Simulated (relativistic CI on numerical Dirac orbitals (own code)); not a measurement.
**Radial parameters of Og⁴⁵⁺**

Computed by Dirac-Coulomb-Breit CI, separate exchange-only KLI orbitals for each configuration, model QED (radiative potential, 1s self-energy scaled to tabulated hydrogen-like ionisation energies up to Z = 110 and extrapolated), unscaled Slater integrals (own radial code, finite nucleus).

Slater integrals F^k, G^k are unscaled and averaged over j, outside the closed core [Kr] 4d10 4f14; ζ comes from projecting the Hamiltonian with its Breit term on Σ l·s of the shell.

- 5s2 5p6 5d5: F^2(5d,5d) = 216010, F^4(5d,5d) = 149860, ζ(5d) = 176150 cm⁻¹; <r>(5d) = 0.4756, <r^2>(5d) = 0.2549 (bohr units).
- 5s2 5p6 5d4 5f: F^2(5d,5d) = 216000, F^4(5d,5d) = 149850, ζ(5d) = 176380, F^2(5d,5f) = 209690, F^4(5d,5f) = 144030, G^1(5d,5f) = 255830, G^3(5d,5f) = 166420, G^5(5d,5f) = 122690, ζ(5f) = 34446 cm⁻¹; <r>(5d) = 0.4756, <r^2>(5d) = 0.2549, <r>(5f) = 0.4907, <r^2>(5f) = 0.2733 (bohr units).
- 5s2 5p5 5d6: ζ(5p) = 1.9399e+06, F^2(5d,5d) = 216090, F^4(5d,5d) = 149910, F^2(5p,5d) = 221230, G^1(5p,5d) = 266040, G^3(5p,5d) = 170910, ζ(5d) = 176850 cm⁻¹; <r>(5p) = 0.437, <r^2>(5p) = 0.2152, <r>(5d) = 0.4754, <r^2>(5d) = 0.2547 (bohr units).

Task: Give the Racah parameters of the d shell in 5s2 5p6 5d5.

Result: B = F²/49 − 5F⁴/441 = 2709 cm⁻¹ and C = 35F⁴/441 = 11894 cm⁻¹.

Averages of the first 10 configurations, taken without configuration mixing, which lowers the lowest level and can move excited configurations by several eV; other configurations of the list can lie among them:

```tsv
Configuration	Parity	States	Average energy above the lowest level (eV)
5s2 5p6 5d5	even	252	111.1
5s2 5p6 5d4 5f	odd	2940	379.8
5s2 5p5 5d6	odd	1260	461.9
5s2 5p6 5d3 5f 6s	odd	3360	722.2
5s2 5p6 5d4 6p	odd	1260	622.4
5s2 5p6 5d3 6s 6p	odd	1440	965.0
5s2 5p6 5d3 6s2	even	120	797.8
5s2 5p6 5d2 5f 6s2	odd	630	1069.0
5s2 5p6 5d2 6s2 6p	odd	270	1312.2
5p6 5d7	even	120	1566.9
```

The calculation behind this took 1.5 s on one thread of Arm Neoverse V1. The host was shared with other jobs, which can slow a run.
